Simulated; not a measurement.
H7Ge3, charge +1, singlet, at a GFN2-xTB geometry (a state made from the parent by changing its charge); CAM-B3LYP/pcseg-2.

Here is a job for the program.
Input:
```yaml
crystal:
  periodic: [false, false, false]
  atoms:
    - {symbol: Ge, position_ang: [2.10517554, 0.54051436, -0.10919546]}
    - {symbol: Ge, position_ang: [-0.00563252, -0.83524461, -0.31411697]}
    - {symbol: Ge, position_ang: [-2.08063601, 0.28223317, 0.41586544]}
    - {symbol: H, position_ang: [3.14162092, 0.62685163, 1.04993903]}
    - {symbol: H, position_ang: [2.73953943, 1.57426415, -1.08683045]}
    - {symbol: H, position_ang: [0.23661917, -1.17295556, -1.78334654]}
    - {symbol: H, position_ang: [0.57347034, -2.02605648, 0.44626259]}
    - {symbol: H, position_ang: [-3.15341794, -0.74232271, 0.24126009]}
    - {symbol: H, position_ang: [-2.26261313, 1.47000286, -0.47692958]}
    - {symbol: H, position_ang: [-1.88024295, 0.67012238, 1.84794890]}
basis:
  gaussian:
    orbitals: pcseg-2
hamiltonian:
  xc: cam_b3lyp
total_charge: 1
```

Output, abridged:

```
Functional definition: CAM-B3LYP
1504 factors; their error is unknown
395 factors; integrals over basis functions are off by at most 1.1e-5 eV
mean field evaluation 1: about -169672.6698 eV, gradient 1.9e1 eV
mean field evaluation 2: about -169673.2586 eV, gradient 1.2e1 eV
mean field evaluation 4: about -169673.4806 eV, gradient 5.4e-1 eV
mean field evaluation 8: about -169673.9666 eV, gradient 3.7e-1 eV
mean field evaluation 16: about -169673.9667 eV, gradient 7.0e-5 eV
mean field -169673.96672259 eV, -6235.4032679097 hartree, gradient 7.0e-5 eV, S^2 0.000000; 0 other end points of the search recorded, 0 dependent functions left out
reference -169673.96690257 eV, -6235.4032745238 hartree; 51, 51 occupied and 176, 176 virtual orbitals, 1504 factors
Total energy: -169673.96690257 eV, -6235.4032745238 hartree
```
